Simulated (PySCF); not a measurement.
# [La(MeCN)]3+ at several levels of theory

Computed with PySCF 2.14.0 (density fitting, no spin-orbit coupling) at the geometry relaxed with TPSS:

```xyz
7
[La(MeCN)]3+ (singlet)
La    0.0000    0.0000   -0.6237
N     0.0000    0.0000    1.6661
C     0.0000    0.0000    2.8626
C    -0.0001    0.0000    4.2764
H    -1.0516    0.0000    4.6571
H     0.5257   -0.9107    4.6571
H     0.5257    0.9107    4.6571
```

```
level                                                              basis    state  HOMO (eV)  gap (eV)  charge on La1 (e)  population of f-type functions on La1 (polarisation alone where 4f lies in the core)  dipole about the centre of mass (D)  largest force component (eV/Å)
 TPSS      La lcecp-1-SVP with ECP46, N def2-SVP, C def2-SVP, H def2-SVP  singlet     -22.48      3.72               2.40                                                                                  0.03                                 4.21                            0.00
TPSSh                                                           the same  singlet     -22.94      4.50               2.43                                                                                  0.03                                 3.90                            0.57
 PBE0                                                           the same  singlet     -23.61      5.51               2.44                                                                                  0.03                                 3.73                            1.00
M06-L                                                           the same  singlet     -22.47      4.07               2.47                                                                                  0.03                                 3.72                            0.94
 TPSS  La lcecp-1-TZVP with ECP46, N def2-TZVP, C def2-TZVP, H def2-TZVP  singlet     -22.44      3.73               2.49                                                                                  0.03                                 4.26                            0.73
 TPSS            La x2c-SVPall, N x2c-SVPall, C x2c-SVPall, H x2c-SVPall  singlet     -22.58      3.57               2.39                                                                                  0.08                                 4.51                            1.07
```

In the lcecp rows the 4f levels are missing from HOMO and gap, and the state counts the valence alone.

Charges are Mulliken's, which hang on the basis. The relaxation used the grid (50, 194), these runs (75, 302) or, all-electron (x2c bases, spin-free X2C Hamiltonian), (99, 590).

What does BP86 with La lcecp-1-SVP with ECP46, N def2-SVP, C def2-SVP, H def2-SVP give here?

state singlet, HOMO (eV) -22.51, gap (eV) 3.58, charge on La1 (e) 2.36, population of f-type functions on La1 (polarisation alone where 4f lies in the core) 0.03, dipole about the centre of mass (D) 4.56, largest force component (eV/Å) 0.62. Time: 4.7 s on 2 threads of Arm Neoverse V1, on a shared host, from an already converged density.

In the first row's basis the gap widens with exact exchange: 3.6 to 4.1 eV for BP86, TPSS, M06-L (none); 4.5 to 5.5 eV for TPSSh, PBE0 (a fixed share).

No frequency check is given that shows the relaxed geometry to be a minimum.
